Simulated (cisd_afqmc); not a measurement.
Input (AFQMC/CISD/cc-pVDZ; cisd_afqmc is a phaseless AFQMC code with CISD trial states that reads the integrals written by the unnamed code):

Unnamed-code input:
```python
import cisd_afqmc

open("ham.yaml", "w").write("""\
crystal:
  periodic: [false, false, false]
  atoms:
    - {symbol: N, position_ang: [-0.27648707, 0.00414464, -0.38768283]}
    - {symbol: C, position_ang: [0.21827385, 0.31245477, 0.66693334]}
    - {symbol: H, position_ang: [0.23113822, -1.35995445, -1.22637110]}
    - {symbol: H, position_ang: [-0.62303039, -0.35624864, -1.29146368]}
    - {symbol: H, position_ang: [1.01765861, -0.18753803, 1.23001453]}
basis:
  gaussian:
    orbitals: cc-pVDZ
magnetization: {spin_polarized: false}
correlation: {method: ccsd, electrons: outside_noble_gas, hamiltonian_folder: ham}
""")
rep = cisd_afqmc.dft("ham.yaml")
e_ccsd = rep["correlation"]["coupled_cluster"]["energy"]["hartree"]
out = cisd_afqmc.run("ham", e_ccsd, trial="CISD", walkers=2000, populations=1, threads=12, dt=0.005, steps=40, early=24, settle=10, least=100,
    cut=5e-5, rank_cut=2e-4, target=0.0004, seconds=1000, seed=4, memory=62639, gpu=True)
```

Output:

```
WARN dft::render: the results are in doubt because among natural orbitals full CI differs from the method by -0.139 eV
orbitals 41, occupied [6], factors 232 of 400, rank of the doubles 116 of 210
E(HF) = -93.824835
E(CCSD) on the cut factors = -94.182260, shift to the whole factors -0.000015
Energy of the trial state on the determinant = -94.182305
  tau behind 7.2 of longer steps, mean of the populations' last blocks
   2.0  -94.20194
   4.0  -94.20163
   6.0  -94.20381
   8.0  -94.20193
  10.0  -94.20188
  12.0  -94.20139
  14.0  -94.20164
  16.0  -94.20249
  18.0  -94.20149
  20.0  -94.20178
  22.0  -94.20206
blocks 100 (0 outliers left out), error by blocks joined: 1: 0.00017, 2: 0.00020, 4: 0.00023, 8: 0.00026
E(AFQMC/CISD) = -94.20201 +/- 0.00026
```

The run carries these doubts: large difference.
